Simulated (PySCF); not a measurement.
**Spinor energies of U⁷⁵⁺ (uranium, charge +75)**

Start: [Ne] 3s2 3p5; 3p1/2 filled at m_j = +1/2; 3p3/2 filled at m_j = -3/2, -1/2, +1/2, +3/2. Calculated with PySCF 2.14 in an even-tempered Gaussian basis (17 s from 29 bohr⁻², ratio 2.4; 15 p from 38 bohr⁻², ratio 2.4; 4 d from 130 bohr⁻², ratio 2.6; 4 f from 200 bohr⁻², ratio 2.6): generalised Hartree-Fock with the X2C-1e Hamiltonian and a Gaussian nucleus; one run each with spin-orbit coupling (SO) screened by Boettger's factors, then bare. This is a chosen level, not necessarily the ground level.

```json
{"spinor shell": "1s1/2", "electrons": "2", "ε, screened SO (eV)": "-122975.3", "ε, bare SO (eV)": "-122972.2", "weight of nominal j (bare SO)": "1.000", "rms radius, bare SO (bohr)": "0.0153"}
{"spinor shell": "2s1/2", "electrons": "2", "ε, screened SO (eV)": "-28374.8", "ε, bare SO (eV)": "-28374.1", "weight of nominal j (bare SO)": "1.000", "rms radius, bare SO (bohr)": "0.0612"}
{"spinor shell": "2p1/2", "electrons": "2", "ε, screened SO (eV)": "-27623.0", "ε, bare SO (eV)": "-27708.5", "weight of nominal j (bare SO)": "1.000", "rms radius, bare SO (bohr)": "0.0511"}
{"spinor shell": "2p3/2", "electrons": "4", "ε, screened SO (eV)": "-23737.1", "ε, bare SO (eV)": "-23716.4", "weight of nominal j (bare SO)": "1.000", "rms radius, bare SO (bohr)": "0.0605"}
{"spinor shell": "3s1/2", "electrons": "2", "ε, screened SO (eV)": "-11221.1", "ε, bare SO (eV)": "-11220.9", "weight of nominal j (bare SO)": "1.000", "rms radius, bare SO (bohr)": "0.149"}
{"spinor shell": "3p1/2", "electrons": "1", "ε, screened SO (eV)": "-10940.9", "ε, bare SO (eV)": "-10963.2", "weight of nominal j (bare SO)": "1.000", "rms radius, bare SO (bohr)": "0.140"}
{"spinor shell": "3p3/2", "electrons": "4", "ε, screened SO (eV)": "-9891.4", "ε, bare SO (eV)": "-9885.8", "weight of nominal j (bare SO)": "1.000", "rms radius, bare SO (bohr)": "0.156"}
```

```
   quantity   screened SO       bare SO
E (hartree)  -20960.10485  -20963.46115
        M_J           1/2           1/2
       ⟨J²⟩         0.750         0.750
       ⟨L²⟩         2.110         2.115
       ⟨S²⟩         0.859         0.865
```

Each row is a mean over spinors that exchange with the open shell spreads.

Breit and QED terms are absent; they matter most for the inner s and p1/2 levels.

Densities and radii are taken from the X2C orbitals without a picture-change correction, which distorts them close to the nucleus.
